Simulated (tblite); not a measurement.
Compound: C2H9ClFSi3 (doublet state).
Z-matrix (Å and degrees, GFN2-xTB geometry), rows numbered from 1:
```
C 
C   1  1.5151
F   2  1.4024  1  108.29
Si  2  1.9301  1  114.32  3  -119.80
Si  4  2.3097  2  100.92  1    67.20
Si  5  2.3290  4  127.48  2    39.90
Cl  5  2.0878  4  106.09  2   168.98
H   1  1.0860  2  109.17  3  -176.82
H   1  1.0886  2  110.43  3    63.32
H   1  1.0890  2  110.83  3   -56.91
H   2  1.0936  1  109.78  3   113.70
H   4  1.4758  2  105.17  1   -52.24
H   4  1.4778  2  104.47  1  -161.32
H   6  1.4644  5  106.62  4   -65.12
H   6  1.4690  5  109.98  4   177.90
H   6  1.4678  5  117.45  4    55.68
```

Computed with GFN2-xTB (tblite): harmonic, unscaled wavenumbers at the GFN2-xTB geometry, gas phase. Against measured fundamentals such values can be off by several per cent, at times by over 20. Modes of hydrogen on silicon can be 10 to 20 % off. One conformer, not necessarily the lowest. Open shells enter through the occupations alone, without spin polarisation, and single modes of such species can be off by tens of per cent.

Harmonic wavenumbers (cm⁻¹): 25.3, 39.0, 54.4, 75.0, 100.6, 108.5, 122.9, 191.8, 220.1, 315.1, 331.7, 351.3, 410.4, 422.2, 434.7, 459.3, 515.5, 566.0, 615.8, 684.4, 756.2, 788.1, 815.3, 823.7, 897.4, 997.2, 1062.9, 1121.6, 1247.1, 1299.1, 1402.1, 1481.7, 1498.0, 2111.8, 2146.9, 2200.3, 2210.1, 2244.9, 2936.1, 3015.9, 3023.9, 3053.5.

A = 1486, B = 768.9, C = 570.3 MHz; mass 170.968 u (most abundant isotopes); point group C1, symmetry number 1; spin multiplicity 2.

**Question.** What is the zero-point energy?

**Answer.** ½Σν̃ = 21589 cm⁻¹ = 258.26 kJ/mol.

**Question.** What is S at 298.15 K and 1 bar for an ideal gas of classical rigid rotors and harmonic oscillators?

**Answer.** Translation 172.98, rotation 127.94, vibration 186.09, spin (R ln 2) 5.76: S = 492.8 J/(mol K).

**Question.** And Cp and H(298.15 K) − H(0)?

**Answer.** Cp = 186.86 J/(mol K), of which vibrations give 153.60 (their classical limit is 42 R = 349.2); H(298.15 K) − H(0) = 36.27 kJ/mol without the zero-point energy, 26.35 from vibrations.

**Question.** Blend soft modes into free rotors: weight 1/[1 + (100 cm⁻¹/ν̃)⁴] for the oscillator and the rest for a rotor with moment μB/(μ + B), μ = h/(8π²ν), B = 10⁻⁴⁴ kg m². What vibrational entropy results?

**Answer.** 161.83 J/(mol K) in place of 186.09, which changes −T·S at 298.15 K by +7.23 kJ/mol.

**Question.** Which modes carry the vibrational entropy at 298.15 K?

**Answer.** 25.3 cm⁻¹: 25.80; 39.0 cm⁻¹: 22.21; 54.4 cm⁻¹: 19.46; 75.0 cm⁻¹: 16.81; 100.6 cm⁻¹: 14.40; 108.5 cm⁻¹: 13.79 J/(mol K); the other 36 give 73.61 together.

Hindered rotation and anharmonicity are outside this model. Other conformers, if any are populated, would add a mixing term that is left out. The structure is chiral; the term R ln 2 for an equal mix with its mirror image is left out.

The run took 0.69 s on Arm Neoverse V2, one thread, no GPU, shared host with 96 logical CPUs at a one-minute load of 71. The figure is for the frequency step alone.
